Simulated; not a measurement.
Fractional charge and spin in the 6p shell of mendelevium: the spin-up occupation runs from 2 to 3 and the spin-down occupation from 2 to 3; the fullest corner is Md3+, [Hg] 5f(up 6, down 6) 6p(up 3, down 3). All-electron calculation, scalar-relativistic Kohn-Sham, SCAN, spin-polarised, spherical densities, finite nucleus; meta-GGA in the generalised Kohn-Sham scheme; Fermi nuclear charge, rms radius of each element as measured or else 0.836 A^(1/3) + 0.57 fm. Program: a radial shooting solver on a logarithmic mesh with Libxc functionals. Energy (eV) minus the two flat planes that join the four corners (they meet along the diagonal where the two added fractions sum to one electron); zero is where a piecewise linear energy would lie.

down \ up       2     2.5       3
2           0.000  -1.754   0.000
2.5        -1.754   0.114  -1.691
3           0.000  -1.691   0.000

Corners above the fullest one (they belong to Md4+ and the next ion): (up 3, down 2) 60.754 eV, (up 2, down 3) 60.754 eV, (up 2, down 2) 135.75 eV. With half an added electron in each spin the energy lies 0.114 eV from the planes, and with half an added electron in spin up alone -1.754 eV. The planes are only a guide here: the flat-plane condition holds for ground states with one frontier orbital, while this shell lies below other occupied shells, so the corners above the fullest one are inner-hole states and not the ground states of those ions.

Run times: 6 timed runs behind this took 0.27 to 0.3 s of wall time each (median 0.29 s), on one thread (processor not recorded).
